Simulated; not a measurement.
[Cu(CO)2]+ (CuC2O2⁺). Total charge 1; singlet. Geometry B3LYP-D4/def2-SVP.

Cartesian coordinates in Å:
```
Cu -0.0003 -0.0009 0.0019
C -1.7802 -0.4951 -0.5670
O -2.8116 -0.7810 -0.8972
C 1.7801 0.4947 0.5676
O 2.8120 0.7822 0.8947
```

(1) Estimate the orbital energies around the gap (eV) with PBE-D4/def2-TZVP, revPBE-D4/def2-TZVP, PBE0-D4/def2-SVP, PBE0-D4/def2-TZVP, r2SCAN0-D4/def2-TZVP.

Answers

(1) 
```
orbital  PBE-D4/def2-TZVP  revPBE-D4/def2-TZVP  PBE0-D4/def2-SVP  PBE0-D4/def2-TZVP  r2SCAN0-D4/def2-TZVP
 HOMO−5            -16.81               -16.73            -18.48             -18.52                -18.83
 HOMO−4            -13.71               -13.60            -15.42             -15.50                -15.64
 HOMO−3            -13.71               -13.60            -15.42             -15.50                -15.64
 HOMO−2            -13.27               -13.17            -15.22             -15.35                -15.53
 HOMO−1            -13.27               -13.17            -15.22             -15.35                -15.53
   HOMO            -12.92               -12.81            -14.47             -14.54                -14.69
   LUMO             -8.93                -8.81             -7.71              -7.79                 -7.68
 LUMO+1             -8.93                -8.81             -7.71              -7.79                 -7.68
 LUMO+2             -7.80                -7.69             -6.49              -6.51                 -6.36
 LUMO+3             -7.80                -7.69             -6.49              -6.51                 -6.36
 LUMO+4             -6.09                -5.98             -4.77              -4.94                 -4.72
 LUMO+5             -3.53                -3.58             -2.74              -2.88                 -2.46
```

Wall time of the runs with 5 atoms in the input: PBE0-D4/def2-SVP single point, 0.85 s; revPBE-D4/def2-TZVP single point, 1.1 s; PBE-D4/def2-TZVP single point, 1.4 s; PBE0-D4/def2-TZVP single point, 1.7 s; r2SCAN0-D4/def2-TZVP single point, 3 s. They ran on 4 threads of Arm Neoverse V1. Launch command: `dft run in.yaml --threads 4 --pin off --events-out ev --progress --plain --max-ram 3916MiB`. The times give a sense of scale, and aren't a controlled comparison. The hosts were shared, so the times are rough. The program was a development build.
